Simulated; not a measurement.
The same ligand exchange along the group O, S, Se.

Isolated molecules relaxed with PBE0-D4/def2-TZVP; ΔE leaves out vibrations. CCSD(T)/CBS is the MP2 limit (def2-TZVPP, def2-QZVPP) plus CCSD(T) − MP2 in def2-TZVPP, frozen cores. This one scheme is used for every species. DFT in def2-TZVPP. For Ge, Se outer-core shells are correlated without core-valence functions, which leaves a few kJ/mol of doubt a bond. Scalar relativity is left out up to krypton. One conformer a species, not always the lowest.

```tsv
reaction	ωB97X-V (kJ/mol)
`[OH][Ge]([Cl])([Cl])[Cl]` + `CC(C)N` → `CC(C)[NH][Ge]([Cl])([Cl])[Cl]` + H₂O	11
`[SH][Ge]([Cl])([Cl])[Cl]` + `CC(C)N` → `CC(C)[NH][Ge]([Cl])([Cl])[Cl]` + H₂S	18
`[Cl][Ge]([Cl])([Cl])[SeH]` + `CC(C)N` → `CC(C)[NH][Ge]([Cl])([Cl])[Cl]` + H₂Se	28
```

(1) Give the CCSD(T)/CBS values in the same order. (Estimate.)

Largest T1 diagnostic: 0.010, for `[OH][Ge]([Cl])([Cl])[Cl]`.

Answers

(1) Computed: 2, 16, 29 kJ/mol.

Wall-clock times of runs on species here: PBE0-D4/def2-TZVP vibrational analysis (8 runs), 0.8 s to 6.7 min each. They ran on 2 to 5 threads of various AMD EPYC and Arm Neoverse processors (where recorded), plus one NVIDIA H100 GPU for one of the runs. Some shared hosts and GPUs; development build.
